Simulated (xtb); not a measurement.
xtb input (GFN2-xTB):

```bash
xtb mol.xyz --gfn 2 --sp --chrg 1 --uhf 1
```
mol.xyz:
```
16

C     -2.84577073    -0.28901947    -0.32232775
C     -1.43655059    -0.60945325    -0.81149558
C     -0.35157530     0.02963427     0.05162817
C      1.05403071    -0.28896439    -0.43486690
C      2.16277917     0.31655487     0.38058882
O      2.00791705     1.00843288     1.35340048
H     -2.99654218    -0.64537817     0.69931474
H     -3.60354036    -0.75589679    -0.95387814
H     -3.02612622     0.78845017    -0.32515462
H     -1.29335332    -1.69506198    -0.82958070
H     -1.32273064    -0.27125286    -1.84689134
H     -0.45684970    -0.30333811     1.08747631
H     -0.48609788     1.11421203     0.07463772
H      1.23326316    -1.37218177    -0.46186060
H      1.20410469     0.04102066    -1.47159276
H      3.18705644     0.07945161     0.01916499
```

Output:

```
           -------------------------------------------------
          |                Calculation Setup                |
           -------------------------------------------------

           -------------------------------------------------
          |                 G F N 2 - x T B                 |
           -------------------------------------------------

        Reference                      10.1021/acs.jctc.8b01176
      * Hamiltonian:
        H0-scaling (s, p, d)           1.850000    2.230000    2.230000
        zeta-weighting                 0.500000
      * Dispersion:
        s8                             2.700000
        a1                             0.520000
        a2                             5.000000
        s9                             5.000000
      * Repulsion:
        kExp                           1.500000    1.000000
        rExp                           1.000000
      * Coulomb:
        alpha                          2.000000
        third order                    shell-resolved
        anisotropic                    true
        a3                             3.000000
        a5                             4.000000
        cn-shift                       1.200000
        cn-exp                         4.000000
        max-rad                        5.000000

          ...................................................
          :                      SETUP                      :
          :.................................................:
          :  # basis functions                  34          :
          :  # atomic orbitals                  34          :
          :  # shells                           22          :
          :  # electrons                        35          :
          :  max. iterations                   250          :
          :  Hamiltonian                  GFN2-xTB          :
          :  restarted?                      false          :
          :  GBSA solvation                  false          :
          :  PC potential                    false          :
          :  electronic temp.          300.0000000     K    :
          :  accuracy                    1.0000000          :
          :  -> integral cutoff          0.2500000E+02      :
          :  -> integral neglect         0.1000000E-07      :
          :  -> SCF convergence          0.1000000E-05 Eh   :
          :  -> wf. convergence          0.1000000E-03 e    :
          :  Broyden damping             0.4000000          :
          :  net charge                          1          :
          :  unpaired electrons                  1          :
          ...................................................

 iter      E             dE          RMSdq      gap      omega  full diag
   1    -19.5143241 -0.195143E+02  0.345E+00    4.42       0.0  T
   2    -19.5110947  0.322944E-02  0.269E+00    2.39       1.0  T
   3    -19.5377607 -0.266661E-01  0.188E+00    3.90       1.0  T
   4    -19.5472895 -0.952883E-02  0.164E+00    3.39       1.0  T
   5    -19.5887847 -0.414952E-01  0.513E-01    3.72       1.0  T
   6    -19.5660048  0.227800E-01  0.106E+00    3.78       1.0  T
   7    -19.5595125  0.649221E-02  0.117E+00    3.56       1.0  T
   8    -19.5929983 -0.334857E-01  0.302E-01    3.76       1.0  T
   9    -19.5940656 -0.106730E-02  0.195E-01    3.76       1.0  T
  10    -19.5945265 -0.460947E-03  0.960E-02    3.75       1.0  T
  11    -19.5942557  0.270817E-03  0.144E-01    3.76       1.0  T
  12    -19.5946542 -0.398472E-03  0.656E-02    3.75       1.0  T
  13    -19.5947689 -0.114678E-03  0.112E-02    3.75       2.2  T
  14    -19.5947704 -0.153441E-05  0.744E-03    3.75       3.4  T
  15    -19.5947718 -0.135909E-05  0.234E-03    3.75      10.7  T
  16    -19.5947719 -0.105510E-06  0.123E-03    3.75      20.4  T
  17    -19.5947719 -0.381674E-07  0.266E-04    3.75      94.0  T
  18    -19.5947719 -0.184165E-08  0.420E-05    3.75     595.4  T

   *** convergence criteria satisfied after 18 iterations ***

         #    Occupation            Energy/Eh            Energy/eV
      -------------------------------------------------------------
         1        2.0000           -0.9312806             -25.3414
       ...           ...                  ...                  ...
        12        2.0000           -0.6763663             -18.4049
        13        2.0000           -0.6616436             -18.0042
        14        2.0000           -0.6422411             -17.4763
        15        2.0000           -0.6331590             -17.2291
        16        2.0000           -0.6220908             -16.9280
        17        1.5778           -0.6085104             -16.5584
        18        1.4222           -0.6079141             -16.5422 (HOMO)
        19                         -0.4699318             -12.7875 (LUMO)
        20                         -0.1560950              -4.2476
        21                         -0.0865416              -2.3549
        22                         -0.0725798              -1.9750
        23                         -0.0527816              -1.4363
       ...                                ...                  ...
        34                          0.3928301              10.6895
      -------------------------------------------------------------
                  HL-Gap            0.1379823 Eh            3.7547 eV
             Fermi-level           -0.5735676 Eh          -15.6076 eV

 SCC (total)                   0 d,  0 h,  0 min,  0.009 sec
 SCC setup                      ...        0 min,  0.000 sec (  1.008%)
 Dispersion                     ...        0 min,  0.000 sec (  0.924%)
 classical contributions        ...        0 min,  0.000 sec (  0.289%)
 integral evaluation            ...        0 min,  0.001 sec ( 10.175%)
 iterations                     ...        0 min,  0.006 sec ( 62.935%)
 molecular gradient             ...        0 min,  0.002 sec ( 23.424%)
 printout                       ...        0 min,  0.000 sec (  1.066%)

         :::::::::::::::::::::::::::::::::::::::::::::::::::::
         ::                     SUMMARY                     ::
         :::::::::::::::::::::::::::::::::::::::::::::::::::::
         :: total energy             -19.337790383954 Eh    ::
         :: gradient norm              0.053058764762 Eh/a0 ::
         :: HOMO-LUMO gap              3.754688556215 eV    ::
         ::.................................................::
         :: SCC energy               -19.594770528984 Eh    ::
         :: -> isotropic ES            0.102405756690 Eh    ::
         :: -> anisotropic ES         -0.012304269777 Eh    ::
         :: -> anisotropic XC          0.011657953116 Eh    ::
         :: -> dispersion             -0.006858440681 Eh    ::
         :: repulsion energy           0.256980145030 Eh    ::
         :: add. restraining           0.000000000000 Eh    ::
         :: total charge               1.000000000000 e     ::
         :::::::::::::::::::::::::::::::::::::::::::::::::::::

           -------------------------------------------------
          |                Property Printout                |
           -------------------------------------------------

    * Orbital Energies and Occupations

         #    Occupation            Energy/Eh            Energy/eV
      -------------------------------------------------------------
         1        2.0000           -0.9312806             -25.3414
       ...           ...                  ...                  ...
         6        2.0000           -0.7646604             -20.8075
         7        2.0000           -0.7583221             -20.6350
         8        2.0000           -0.7434003             -20.2290
         9        2.0000           -0.7216939             -19.6383
        10        2.0000           -0.7115754             -19.3630
        11        2.0000           -0.6880097             -18.7217
        12        2.0000           -0.6763663             -18.4049
        13        2.0000           -0.6616436             -18.0042
        14        2.0000           -0.6422411             -17.4763
        15        2.0000           -0.6331590             -17.2291
        16        2.0000           -0.6220908             -16.9280
        17        1.5778           -0.6085104             -16.5584
        18        1.4222           -0.6079141             -16.5422 (HOMO)
        19                         -0.4699318             -12.7875 (LUMO)
        20                         -0.1560950              -4.2476
        21                         -0.0865416              -2.3549
        22                         -0.0725798              -1.9750
        23                         -0.0527816              -1.4363
        24                         -0.0458115              -1.2466
        25                         -0.0341231              -0.9285
        26                         -0.0112545              -0.3063
        27                         -0.0085761              -0.2334
        28                          0.0127490               0.3469
        29                          0.0435300               1.1845
       ...                                ...                  ...
        34                          0.3928301              10.6895
      -------------------------------------------------------------
                  HL-Gap            0.1379823 Eh            3.7547 eV
             Fermi-level           -0.5735676 Eh          -15.6076 eV

     #   Z          covCN         q      C6AA      α(0)
     1   6 C        3.750    -0.121    22.883     6.822
     2   6 C        3.800    -0.057    21.602     6.618
     3   6 C        3.802    -0.066    21.761     6.641
     4   6 C        3.802    -0.078    21.993     6.677
     5   6 C        2.755     0.223    23.305     7.905
     6   8 O        0.856    -0.145    17.193     5.559
     7   1 H        0.924     0.120     1.615     1.987
     8   1 H        0.924     0.112     1.676     2.025
     9   1 H        0.924     0.120     1.615     1.987
    10   1 H        0.924     0.124     1.580     1.966
    11   1 H        0.924     0.124     1.580     1.966
    12   1 H        0.924     0.113     1.671     2.021
    13   1 H        0.924     0.113     1.671     2.021
    14   1 H        0.923     0.129     1.541     1.942
    15   1 H        0.923     0.129     1.541     1.942
    16   1 H        0.921     0.160     1.329     1.803

 Mol. C6AA /au·bohr⁶  :       1619.440126
 Mol. C8AA /au·bohr⁸  :      35700.206037
 Mol. α(0) /au        :         59.883217

Wiberg/Mayer (AO) data.
largest (>0.10) Wiberg bond orders for each atom

 ---------------------------------------------------------------------------
     #   Z sym  total        # sym  WBO       # sym  WBO       # sym  WBO
 ---------------------------------------------------------------------------
     1   6 C    3.861 --     2 C    1.045     8 H    0.939     9 H    0.913
                             7 H    0.913
     2   6 C    3.872 --     1 C    1.045     3 C    0.993    10 H    0.891
                            11 H    0.891
     3   6 C    3.917 --     4 C    1.006     2 C    0.993    13 H    0.928
                            12 H    0.928
     4   6 C    3.899 --     3 C    1.006     5 C    0.965    14 H    0.915
                            15 H    0.915
     5   6 C    3.843 --     6 O    1.971     4 C    0.965    16 H    0.842
     6   8 O    2.145 --     5 C    1.971
     7   1 H    0.938 --     1 C    0.913
     8   1 H    0.954 --     1 C    0.939
     9   1 H    0.938 --     1 C    0.913
    10   1 H    0.923 --     2 C    0.891
    11   1 H    0.923 --     2 C    0.891
    12   1 H    0.957 --     3 C    0.928
    13   1 H    0.957 --     3 C    0.928
    14   1 H    0.979 --     4 C    0.915
    15   1 H    0.979 --     4 C    0.915
    16   1 H    0.890 --     5 C    0.842
 ---------------------------------------------------------------------------
Note: The following floating-point exceptions are signalling: IEEE_UNDERFLOW_FLAG IEEE_DENORMAL
normal termination of xtb

Topologies differ in total number of bonds
Writing topology from bond orders to xtbtopo.mol

molecular dipole:
                 x           y           z       tot (Debye)
 q only:       -0.333      -0.689      -0.955
   full:       -0.155      -0.777      -1.084       3.413
molecular quadrupole (traceless):
                xx          xy          yy          xz          yz          zz
 q only:       16.321       0.458      -8.265      -0.075       0.317      -8.056
  q+dip:       16.534      -0.159      -7.988      -0.913      -0.857      -8.546
   full:       16.790      -0.035      -7.958      -0.737      -1.310      -8.833

           -------------------------------------------------
          | TOTAL ENERGY              -19.337790383954 Eh   |
          | GRADIENT NORM               0.053058764762 Eh/α |
          | HOMO-LUMO GAP               3.754688556215 eV   |
           -------------------------------------------------

------------------------------------------------------------------------
------------------------------------------------------------------------
 total:
 SCF:
```
